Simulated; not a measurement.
Values are calculated unless marked as measured or tabulated.
Correlation energies from several functionals, in hartree. Species: S+ [Ne] 3s2 3p3; Ac2+ [Rn] 7s1; Zn+ [Ar] 3d10 4s1; P3+ [Ne] 3s2; Si4+ [Ne]. Code: a radial shooting solver on a logarithmic mesh with Libxc functionals. Model: non-relativistic Kohn-Sham, exchange-only B88, spin-polarised, spherical densities, point nucleus. Every spin shell is full or empty, so the densities are truly spherical. Functionals are evaluated on that one density, not self-consistently.

functional        S+     Ac2+      Zn+       P3+      Si4+
PW92         -1.1561  -9.2109  -2.6056   -1.0002  -0.87674
Wigner      -0.69791  -4.6885  -1.5230  -0.62896  -0.53531
Chachiyo     -1.1328  -9.1147  -2.5656  -0.98301  -0.86195
PBEsol      -0.63461  -6.0801  -1.5745  -0.52373  -0.45956
PW91        -0.59523  -5.8325  -1.4928  -0.49091  -0.43328
TPSS        -0.54599  -5.4319  -1.3760  -0.44559  -0.39291
SCAN        -0.53917  -5.4745  -1.3904  -0.44710  -0.37843
r2SCAN      -0.54425  -5.4952  -1.3983  -0.45112  -0.38200
Tao-Mo      -0.49397  -5.3193  -1.3102  -0.40137  -0.35333

Timing: 5 timed runs behind this needed 0.09 to 0.29 s of wall time each (median 0.12 s), on one thread (processor not recorded).
